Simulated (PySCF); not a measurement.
Cartesian coordinates (Å):
SMILES: N[C][SiH3]
```xyz
8

N      1.6614     0.2849    -0.1374
C      0.4579    -0.2603    -0.4755
Si    -1.2580    -0.1640     0.1727
H      2.3712    -0.3662     0.1958
H      2.0595     0.9428    -0.8064
H     -1.3562    -0.6367     1.5955
H     -2.1307    -1.0349    -0.6688
H     -1.8050     1.2344     0.1242
```
Charge 0, spin multiplicity 3.

Q: Give the highest occupied spin orbital, total energy and dipole moment at the level PBE0-D4/def2-TZVP // PBE0-D4/def2-SVP run with PySCF.

A: 
```
Property                             Result
-----------------------------  ------------
highest occupied spin orbital      -5.34 eV
total energy                   -385.0445 Ha
dipole moment                        2.30 D
```
